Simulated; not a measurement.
`C=C[SiH2][SnH3]` + `OB(O)O` → `C=COB(O)O` + `[SiH3][SnH3]`  (substitution at a C–Si bond)

Isolated molecules relaxed with PBE0-D4/def2-TZVP; ΔE leaves out vibrations. CCSD(T)/CBS adds triple-zeta CCSD(T) − MP2 to the extrapolated MP2 energy (def2 sets, frozen cores). This one scheme is used for every species. DFT in def2-TZVPP. def2 core potentials past Kr. For Sn outer-core shells are correlated without core-valence functions, which leaves a few kJ/mol of doubt a bond. One conformer a species, not always the lowest.

| level | ΔE (kJ/mol) | difference from CCSD(T)/CBS |
| --- | --- | --- |
| PBE-D4 | 56.8 | -10.5 |
| r2SCAN-D4 | 57.2 | -10.1 |
| ωB97X-V | 55.3 | -12.0 |
| ωB97M-V | 59.5 | -7.8 |
| B2PLYP | 59.2 | -8.1 |
| r2SCAN | 56.7 | -10.6 |
| PBE0 | 57.0 | -10.3 |
| HF/def2-TZVPP | 52.6 | -14.7 |
| MP2/def2-TZVPP | 70.8 | 3.5 |
| SCS-MP2/def2-TZVPP | 65.8 | -1.5 |
| CCSD/def2-TZVPP | 62.5 | -4.8 |
| CCSD(T)/def2-TZVPP | 63.3 | -4.0 |
| HF/def2-QZVPP | 52.5 | -14.8 |
| SCS-MP2/def2-QZVPP | 68.2 | 0.9 |
| HF/CBS(def2) | 52.4 | -14.9 |
| MP2/CBS(def2) | 74.8 | 7.5 |
| CCSD(T)/CBS | 67.3 | 0 |

Largest T1 diagnostic among the species: 0.013.

The D4 term adds +3.7 kJ/mol with B3LYP and +2.0 kJ/mol with PBE0; it sums over pairs of atoms, weighted by their polarisabilities, and B3LYP, whose exchange is more repulsive, gets the larger term. In def2-TZVPP, CCSD(T) changes the Hartree–Fock value by +10.7 kJ/mol (the triples alone add +0.8 kJ/mol) and MP2 changes it by +18.2 kJ/mol.

B3LYP here is the variant with VWN-RPA as its local correlation; programs differ in this.

CCSD(T)/CBS has its own doubt, a few kJ/mol and more with outer-core shells, so smaller differences from it don't rank the levels.

Wall times of runs on species here (7 to 12 atoms): PBE-D4/def2-TZVPP single point (4 runs), 1.2 to 3.6 s each; wB97X-V/def2-TZVPP single point (4 runs), 3.3 to 13 s each; MP2/def2-QZVPP single point (3 runs), 17 to 23 s each; PBE0-D4/def2-TZVP vibrational analysis (2 runs), 2.1 to 2.4 min each. They ran on 2 to 4 threads of various AMD EPYC, Arm Neoverse and Intel Xeon processors (where recorded). Some hosts were shared, and the program was a development build.
